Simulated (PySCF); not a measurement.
Level of theory: core-valence-separated Tamm–Dancoff BHandHLYP/aug-pcX-1 (pcseg-1 on H, def2-SVPD on Si) in PySCF, non-relativistic, gas phase, PBE0-D3(BJ)/def2-SVP geometry. The energies are unshifted.

Main lines of an unknown, eV (oscillator strength): C K: 285.4 (0.010), 285.8 (0.028), 286.0 (0.031), 286.0 (0.025), 286.1 (0.011); O K: 532.9 (0.011), 533.5 (0.009), 533.9 (0.007), 534.4 (0.007), 534.4 (0.004). Listed: the first five lines at most of each edge with a tenth or more of its strongest line's intensity; roots within 0.03 eV on the same or equivalent atoms are summed. Only the lowest roots were sought, and the top ones are left out.

Question: Which candidate gives them?
A. `CC(O[SiH2]O)C`
B. `O(C[SiH2]C)C`
C. `C[Si](C)(C)O`
D. `CCO[SiH2]C`

Answer: D. 

- `CCO[SiH2]C`: C K: 285.4 (0.010), 285.8 (0.028), 286.0 (0.031), 286.0 (0.025), 286.1 (0.011); O K: 532.9 (0.011), 533.5 (0.009), 533.9 (0.007), 534.4 (0.007), 534.4 (0.004). First C line listed at 285.4 eV, hole on the methyl carbon; first O line listed at 532.9 eV, hole on the silyl ether oxygen.
- `COC[SiH2]C`: C K: 285.8 (0.029), 286.0 (0.027), 286.2 (0.023), 286.2 (0.031), 286.5 (0.027); O K: 533.5 (0.011), 533.9 (0.008), 534.3 (0.024), 534.9 (0.003), 535.2 (0.004). First C line listed at 285.8 eV, hole on the Si-methyl carbon; first O line listed at 533.5 eV, hole on the ether oxygen.
- `CC(C)O[SiH2]O`: C K: 285.3 (0.011), 285.4 (0.012), 286.0 (0.057), 286.1 (0.024), 286.1 (0.024); O K: 531.9 (0.017), 533.0 (0.007), 533.3 (0.012), 533.8 (0.017), 533.9 (0.009). First C line listed at 285.3 eV, hole on the methyl carbon; first O line listed at 531.9 eV, hole on the silanol oxygen.
- `C[Si](C)(C)O`: C K: 284.8 (0.010), 285.6 (0.059), 285.8 (0.090), 285.8 (0.031); O K: 531.6 (0.019), 534.0 (0.009), 534.1 (0.012), 534.2 (0.019), 534.5 (0.008). First C line listed at 284.8 eV, hole on the Si-methyl carbon; first O line listed at 531.6 eV, hole on the silanol oxygen.

One conformer each; other structures than these candidates weren't tested.

Conformer computed: `[CH3:1][CH2:2][O:3][SiH2:4][CH3:5]`: C1–C2–O3–Si4 180°, C2–O3–Si4–C5 180°.

Time and hardware: 4 timed runs behind this (inputs of 15 to 16 atoms) took 13 to 37 s of wall time each, on one thread of Arm Neoverse V2 (where recorded). Some hosts were shared with other jobs, which can slow a run.
